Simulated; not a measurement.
The numbers below are computed, except where a source is named.
Li I, configuration [He] 2s1 (the NIST ground configuration).

Code: a radial shooting solver on a logarithmic mesh with Libxc functionals. Model: Dirac Kohn-Sham, BP86, spin-unpolarised, spherical densities, finite nucleus; Fermi nuclear charge, rms radius 2.444 fm.

Energy parts (eV):
total: -203.333
kinetic: 201.897
electron-nucleus: -465.781
Hartree: 109.782
exchange-correlation: -49.231

Orbitals (lengths in bohr, moments of r in powers of bohr; r(max) is where P^2 peaks):
| orbital | occ. | eigenvalue (eV) | r(max) |
|---|---|---|---|
| 1s1/2 | 2 | -52.0488 | 0.3610 |
| 2s1/2 | 1 | -2.9599 | 3.137 |

The highest occupied level is 2s1/2 at -2.960 eV. The electron density at the nucleus is 14.1 e/bohr^3. For comparison, the ionisation energy in NIST's Atomic Spectra Database is 5.392 eV (measured). In exact Kohn-Sham theory the highest level is minus the ionisation energy, but local and semilocal functionals leave it too shallow, through self-interaction and a potential that decays too fast; potentials with the right tail come closer. Summed over all electrons, <r^2> = 19.19 bohr^2, which gives a Langevin (diamagnetic) susceptibility term of -15.2 x 10^-6 cm^3/mol.

Beside tabulated values, note that spin-unpolarised runs miss the spin-polarisation part of the exchange energy of open shells.

Run time: the run behind this needed 0.03 s on one thread (processor not recorded).
